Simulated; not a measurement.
Results of a calculation; reference values are marked as such.
Md69+, configuration [Ar] 3d10 4s2 4p2.

Code: a radial shooting solver on a logarithmic mesh with Libxc functionals. Model: non-relativistic Kohn-Sham, PBE, spin-polarised, spherical densities, point nucleus; open shells are filled with parallel spins first (spin-orbit coupling, left out, can overturn this in heavy ions); relativity is left out, which matters for an element this heavy.

Energy parts (eV):
part                       energy
total                  -754479.10
kinetic                 754429.97
electron-nucleus      -1614661.31
Hartree                 114630.05
exchange-correlation     -8877.81

Orbitals (lengths in bohr, moments of r in powers of bohr; <r^-3> diverges for s and p1/2; r(max) is where P^2 peaks):
orbital  occ.  eigenvalue (eV)  <r^-3>      <r>  <1/r>    r(max)
1s up       1        -126442.3       -  0.01496  100.4  0.009938
1s down     1        -126439.2       -  0.01496  100.4  0.009938
2s up       1        -25974.12       -  0.06226  23.97   0.05357
2s down     1        -25972.51       -  0.06226  23.97   0.05357
2p up       3        -25361.07   37820  0.05243  24.01   0.04140
2p down     3        -25358.38   37820  0.05243  24.01   0.04141
3s up       1        -9759.563       -   0.1506  9.756    0.1423
3s down     1        -9756.444       -   0.1506  9.759    0.1423
3p up       3        -9469.985    9193   0.1422  9.717    0.1329
3p down     3        -9466.546    9195   0.1422  9.719    0.1329
3d up       5        -8943.912    1688   0.1225  9.643    0.1029
3d down     5        -8940.950    1689   0.1225  9.645    0.1029
4s up       1        -5028.879       -   0.2854  5.111    0.2864
4s down     1        -5012.886       -   0.2855  5.109    0.2862
4p up       2        -4895.852    3327   0.2796  5.068    0.2801
4p down     0        -4880.039    3329   0.2796  5.069    0.2799

The highest occupied level is 4p up at -4895.9 eV. Summed over all electrons, <r^2> = 0.7538 bohr^2, which gives a Langevin (diamagnetic) susceptibility term of -0.597 x 10^-6 cm^3/mol. Virial ratio -V/T = 2.00007. Spin moment in Bohr magnetons: 2.

Timing: the run behind this needed 0.14 s (wall time) on one thread (processor not recorded).
